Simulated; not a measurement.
Species: Tb3+. Configuration: [Kr] 4d10 4f8 5s1 5p6 6p1 (not the ground configuration).

Method: Dirac Kohn-Sham, PBEsol, spin-unpolarised, spherical densities, finite nucleus; open shells fill j = l - 1/2 first; Fermi nuclear charge, rms radius 5.06 fm; computed with a radial shooting solver on a logarithmic mesh with Libxc functionals.

Energy parts (hartree):
total: -11710.2833
kinetic: 12804.1257
electron-nucleus: -28741.6448
Hartree: 4479.0625
exchange-correlation: -251.8267

Orbitals (lengths in bohr, moments of r in powers of bohr; r(90%) holds 90 % of the orbital's charge):
1s1/2: occ. 2; eigenvalue (hartree) -1904.145; r(90%) 0.0389; small-component weight 5.87e-02
2s1/2: occ. 2; eigenvalue (hartree) -316.7406; r(90%) 0.142; small-component weight 1.30e-02
2p1/2: occ. 2; eigenvalue (hartree) -301.1289; r(90%) 0.125; small-component weight 1.31e-02
2p3/2: occ. 4; eigenvalue (hartree) -273.7107; r(90%) 0.134; small-component weight 1.21e-02
3s1/2: occ. 2; eigenvalue (hartree) -71.40527; r(90%) 0.351; small-component weight 4.14e-03
3p1/2: occ. 2; eigenvalue (hartree) -64.60752; r(90%) 0.344; small-component weight 4.08e-03
3p3/2: occ. 4; eigenvalue (hartree) -58.94885; r(90%) 0.362; small-component weight 3.80e-03
3d3/2: occ. 4; eigenvalue (hartree) -47.21704; r(90%) 0.334; small-component weight 3.69e-03
3d5/2: occ. 6; eigenvalue (hartree) -45.98207; r(90%) 0.340; small-component weight 3.61e-03
4s1/2: occ. 2; eigenvalue (hartree) -15.32436; r(90%) 0.778; small-component weight 1.32e-03
4p1/2: occ. 2; eigenvalue (hartree) -12.65951; r(90%) 0.804; small-component weight 1.24e-03
4p3/2: occ. 4; eigenvalue (hartree) -11.39423; r(90%) 0.847; small-component weight 1.14e-03
4d3/2: occ. 4; eigenvalue (hartree) -6.99936; r(90%) 0.925; small-component weight 9.76e-04
4d5/2: occ. 6; eigenvalue (hartree) -6.76999; r(90%) 0.941; small-component weight 9.49e-04
4f5/2: occ. 6; eigenvalue (hartree) -1.55699; r(90%) 1.36; small-component weight 5.83e-04
4f7/2: occ. 2; eigenvalue (hartree) -1.52513; r(90%) 1.38; small-component weight 5.72e-04
5s1/2: occ. 1; eigenvalue (hartree) -3.06089; r(90%) 1.84; small-component weight 2.95e-04
5p1/2: occ. 2; eigenvalue (hartree) -2.30001; r(90%) 2.05; small-component weight 2.43e-04
5p3/2: occ. 4; eigenvalue (hartree) -2.11083; r(90%) 2.16; small-component weight 2.19e-04
5d3/2: occ. 0; eigenvalue (hartree) -1.08813; r(90%) 2.98; small-component weight 1.23e-04
5d5/2: occ. 0; eigenvalue (hartree) -1.06770; r(90%) 3.03; small-component weight 1.20e-04
6s1/2: occ. 0; eigenvalue (hartree) -0.94108; r(90%) 4.21; small-component weight 6.59e-05
6p1/2: occ. 1; eigenvalue (hartree) -0.75138; r(90%) 4.80; small-component weight 5.20e-05
6p3/2: occ. 0; eigenvalue (hartree) -0.71757; r(90%) 4.99; small-component weight 4.87e-05

The highest occupied level is 6p1/2 at -20.446 eV. The configuration is held as typed, so some empty levels lie below it. Summed over all electrons, <r^2> = 44.40 bohr^2, which gives a Langevin (diamagnetic) susceptibility term of -35.2 x 10^-6 cm^3/mol. The electron density at the nucleus is 6.854e+05 e/bohr^3. The density falls to 0.001 e/bohr^3 at r = 4.29 bohr.

Cost: the calculation behind this took 0.23 s (wall time) on one thread (processor not recorded).
